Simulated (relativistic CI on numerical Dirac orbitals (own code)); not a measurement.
## Crystal-field levels of Fm⁴⁺, 5f10

Calculated by Dirac-Coulomb-Breit CI, KLI orbitals optimised for each configuration, model QED (radiative potential, 1s self-energy scaled to tabulated hydrogen-like ionisation energies), valence Slater integrals scaled by 0.85, one configuration in a parametric crystal field (own radial code).

Field parameters in Wybourne normalisation; cubic f-shell fields have B⁴₄ = √(5/14) B⁴₀ and B⁶₄ = −√(7/2) B⁶₀. The field is a parameter set, without covalency.

S and J are read from ⟨S²⟩ = S(S + 1) and ⟨J²⟩ = J(J + 1) of each level; they are not fictitious spins.

Oh, B40 = -1560, B60 = 1070 cm⁻¹, the lowest 16 levels:

| E (cm⁻¹) | Degeneracy | Irrep | S | J |
| --- | --- | --- | --- | --- |
| 0.0 | 3 | T1 | 1.79 | 8.00 |
| 0.7 | 2 | E | 1.79 | 8.00 |
| 138 | 3 | T2 | 1.78 | 8.00 |
| 433 | 1 | A1 | 1.77 | 8.00 |
| 447 | 3 | T1 | 1.77 | 8.00 |
| 461 | 2 | E | 1.77 | 8.00 |
| 619 | 3 | T2 | 1.77 | 8.00 |
| 12420 | 3 | T1 | 1.63 | 5.91 |
| 12513 | 3 | T1 | 1.66 | 6.03 |
| 12575 | 3 | T2 | 1.48 | 5.34 |
| 12765 | 2 | E | 1.60 | 5.79 |
| 12799 | 2 | E | 1.72 | 6.31 |
| 12830 | 3 | T2 | 1.87 | 6.87 |
| 12894 | 1 | A2 | 1.90 | 7.00 |
| 12921 | 3 | T2 | 1.86 | 6.85 |
| 13161 | 3 | T1 | 1.71 | 6.27 |

Oh, B40 = 4460, B60 = 1630 cm⁻¹, the lowest 16 levels:

```csv
E (cm⁻¹),Degeneracy,Irrep,S,J
0.0,2,E,1.79,7.99
59.1,3,T1,1.79,7.99
424,1,A1,1.78,7.99
751,3,T2,1.77,7.99
771,3,T1,1.77,7.99
986,2,E,1.76,7.99
1216,3,T2,1.76,8.00
12257,3,T1,1.67,6.07
12446,3,T2,1.53,5.53
12925,2,E,1.66,6.03
13067,3,T2,1.87,6.85
13120,3,T1,1.45,5.24
13340,1,A2,1.90,7.00
13365,3,T2,1.82,6.70
13413,3,T1,1.87,6.89
13451,2,E,1.64,5.99
```

C2v, B20 = -2660, B22 = -1190, B40 = 1250, B42 = 140, B44 = -90, B60 = -1620, B62 = 1380, B64 = -950, B66 = 830 cm⁻¹, the lowest 16 levels:

```tsv
E (cm⁻¹)	Degeneracy	S	J
0.0	1	1.79	7.99
14.6	1	1.79	7.99
72.9	1	1.79	8.00
115	1	1.78	7.99
147	1	1.78	8.00
151	1	1.78	8.00
256	1	1.78	8.00
264	1	1.78	8.00
268	1	1.78	8.00
420	1	1.78	8.00
458	1	1.77	8.00
667	1	1.77	8.00
674	1	1.77	8.00
786	1	1.76	8.00
798	1	1.76	8.00
808	1	1.76	8.00
```

The next free-ion level lies 12464 cm⁻¹ above the lowest; the field splits the ground level into components whose J stays near 8 as long as their spread is small against that gap.

Levels of this model without a field, named by their leading LS term: 5I_8 0, 3G_5 12464, 5I_7 12556, 3D_2 15025, 5I_6 15509, 5F_4 20469, 5I_4 21837, 5I_5 22219 cm⁻¹.
